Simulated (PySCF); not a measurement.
# What the low excited states add to the polarisability

B(IMe)H3, C5H11BN2.
Geometry (PBE0-D3(BJ)/def2-SVP, Å), atoms numbered from 1 in this order:
```
atom  x, y, z in Å
B1    -0.0263   -0.0442   -1.9207
C2    -0.0112    0.0143   -0.3356
N3    -0.1211    1.0825    0.4865
C4    -0.2735    2.4463    0.0287
C5    -0.0585    0.6932    1.8087
C6     0.0939   -0.6568    1.8100
N7     0.1189   -1.0496    0.4899
C8     0.2654   -2.4021    0.0067
H9    -1.1798    2.5448   -0.5825
H10   -0.3454    3.1051    0.9030
H11    0.5873    2.7420   -0.5845
H12   -0.1296    1.4005    2.6299
H13    0.1846   -1.3608    2.6322
H14    1.1627   -2.4794   -0.6224
H15    0.3468   -3.0839    0.8619
H16   -0.6014   -2.6745   -0.6109
H17    1.0400   -0.5582   -2.2750
H18   -0.1685    1.0757   -2.3954
H19   -0.9469   -0.8014   -2.2460
```

Method used: TDDFT wB97X-D/def2-SVPD, vertical, gas phase, core orbitals frozen in the response in PySCF.

Computed singlets:

| state | E (eV) | f |
| --- | --- | --- |
| S1 | 6.15 | 0.270 |
| S2 | 6.57 | 0.088 |
| S3 | 6.59 | 0.0088 |
| S4 | 6.62 | 0.070 |
| S5 | 7.25 | 0.019 |
| S6 | 7.44 | 0.0000 |
| S7 | 7.57 | 0.012 |
| S8 | 7.63 | 0.044 |
| S9 | 7.68 | 0.023 |
| S10 | 7.89 | 0.0000 |

Problem. Build the mean polarisability up from these states and compare it with the full response value.

Solution. Each state adds f / ΔE² (ΔE in hartree, 27.2114 eV).

```tsv
state	f/ΔE² (au)	running sum (au)	running share of α (%)
S1	5.30	5.30	5.7
S2	1.51	6.81	7.3
S3	0.15	6.96	7.5
S4	1.18	8.13	8.7
S5	0.26	8.40	9.0
S6	0.00	8.40	9.0
S7	0.15	8.55	9.2
S8	0.56	9.11	9.8
S9	0.29	9.40	10.1
S10	0.00	9.40	10.1
```

The full response gives 93.08 au (13.79 Å³), so 83.7 au comes from the higher roots of the same equations.

Problem. By how much does the contribution of these states grow at 1064 nm?

Solution. With ω = 0.0428 hartree each state's term in the mean polarisability goes from f / ΔE² to f / (ΔE² − ω²); the sum over all 10 states goes from 9.40 to 9.72 au, a rise of 0.32 au.

The largest single term belongs to S1, which also has the largest f.

A one-level model with all 44 active electrons at a single energy would need ΔE = √(N/α) = 18.7 eV to give this α, against S1 at 6.15 eV.

One conformer stands for the species.

Time and hardware: the TDDFT wB97X-D/def2-SVPD run behind this (19 atoms in its input) took 2.3 min on one thread of AMD EPYC, with a peak memory of 1.1 GiB. The host was shared with other jobs.
